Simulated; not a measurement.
Tb, configuration [Kr] 4d10 4f9.5 5s1.5 5p6 6s2 (fractional occupations, a model configuration). Method: Dirac Kohn-Sham, PBE, spin-unpolarised, spherical densities, point nucleus; open shells fill j = l - 1/2 first; computed with a radial shooting solver on a logarithmic mesh with Libxc functionals.

X-ray form factor f0, the Fourier transform of the density (f0(0) = 65):

sin(theta)/lambda (1/angstrom),f0 (electrons)
0.05,63.659
0.1,60.665
0.15,57.290
0.2,53.867
0.25,50.452
0.3,47.148
0.4,41.233
0.5,36.339
0.6,32.257
0.8,25.842
1,21.342
1.25,17.770
1.5,15.462
2,11.878

The run behind this took 0.18 s of wall time on one thread (processor not recorded).
